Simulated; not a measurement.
The structure below was handed to an optimiser as a first guess. C3H10Ga2 (intended: SMILES [CH3][Ga]([CH3])[CH2][GaH2]), all coordinates scaled by 1.40.

```xyz
15

C     -2.2772     2.4602    -0.2502
Ga    -0.2925     0.6034     0.3781
C     -1.3874    -1.8487     1.4872
C      1.5944    -0.0071    -1.7197
Ga     3.8721    -0.8915    -0.3668
H     -3.3644     1.6752    -1.0532
H     -1.6848     3.5841    -1.1603
H     -2.8654     3.0159     1.0659
H     -0.2287    -2.8438     1.6579
H     -2.4490    -2.3167     0.4212
H     -1.9951    -1.3720     2.7970
H      0.9974    -1.1346    -2.5831
H      1.8903     1.2834    -2.4967
H      3.7352    -2.8747     0.5541
H      4.4552     0.6670     1.2686
```
Charge 0, spin multiplicity 1.

Problem. Where does a relaxation with PBE0/def2-TZVP, restricted take it?

Solution. After 30 energy evaluations the energy has fallen by 554.2 kcal/mol and the intended bonds are there. Against the start, all of them are newly counted as bonds, among them: C1–Ga2 (2.79 → 1.98 Å), C1–H6 (1.56 → 1.09 Å), C1–H7 (1.56 → 1.09 Å), C1–H8 (1.54 → 1.09 Å), Ga2–C3 (2.91 → 1.98 Å), Ga2–C4 (2.89 → 1.98 Å), C3–H9 (1.54 → 1.09 Å), C3–H10 (1.58 → 1.09 Å). The end point (Cs): not proven a minimum (small imaginary modes left: 23i cm⁻¹).

Final geometry:
```xyz
15

C     -1.3357     1.8183    -0.0061
Ga    -0.5654     0.0004    -0.0752
C     -1.4416    -1.5036     0.8593
C      1.0881    -0.3245    -1.1087
Ga     2.7352    -0.1107    -0.0835
H     -2.2572     1.8521    -0.5957
H     -0.6555     2.5743    -0.4016
H     -1.6055     2.0903     1.0177
H     -0.7901    -2.3748     0.9447
H     -2.3369    -1.8077     0.3076
H     -1.7700    -1.2102     1.8596
H      1.0446    -1.3522    -1.4810
H      1.1026     0.3865    -1.9397
H      3.3436    -1.3306     0.7039
H      3.4439     1.2925    -0.0013
```

Bonds are judged by distance (1.2 times the sum of covalent radii, 1.32 for bridging hydrogen, 1.5 where pieces are held stiffly; atoms across a flat four-ring of two O, N, S or halogen bridges, and doubly bridged s-block atoms, are not joined).
